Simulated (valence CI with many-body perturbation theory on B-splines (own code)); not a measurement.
## Questions on Lr⁸⁰⁺

Level of theory: valence CI with perturbative core correlation (CI+MBPT): five valence electrons over a frozen Dirac-Fock core [Ar], radial functions for each j: 7 s, 7 p, 8 d, 6 f, 4 g, 1 h, with the one-electron correlation potential Σ1 (screened to all orders), the two-electron term Σ2, the three-electron term Σ3, Breit, model QED; selected single and double excitations, second order for the rest (own B-spline code, finite nucleus).

No measured spectrum was set against this ion. As an estimate, large intervals hold to a few tenths of a per cent, small ones and those within an open d or f shell to about a per cent. The list stops below the first excitations out of the core. Only levels of the ground parity were solved; by the run's estimate the other parity begins above the list, which can be wrong where configurations are misplaced.

Levels are named by their leading jj configuration (3d3/2^4 stands for four electrons in 3d with j = 3/2), which in mixed levels can hold well under half, so a name can repeat and another be missing.

Rates and lifetimes use the calculated energies. Strong lines usually hold to 10 to 20 %, long lifetimes can be off by a factor of two.

**Question.** What is the ground level?

**Answer.** (3d3/2^4 3d5/2) J=5/2, composition 29 % 3d5 2D + 21 % 3d5 2F + 21 % 3d5 4P, g = 1.198.

**Question.** How well does LS coupling describe the low levels?

**Answer.** Among the lowest 10 levels the leading LS term, summed over configurations, holds 40 % on average. For single configurations the figures are 40 % in LS and 100 % in jj coupling. Terms mix most in the J = 5/2 level at 23.414 Ry, where the leading one holds 27 %.

**Question.** What is the ionisation energy?

**Answer.** 10919 eV; NIST lists 10920 ± 150 eV (theoretical).

Run time: the run behind this took 2.8 min of wall time on one thread of Intel Xeon Platinum 8175M (Skylake/Cascade Lake). The host was shared with other jobs.
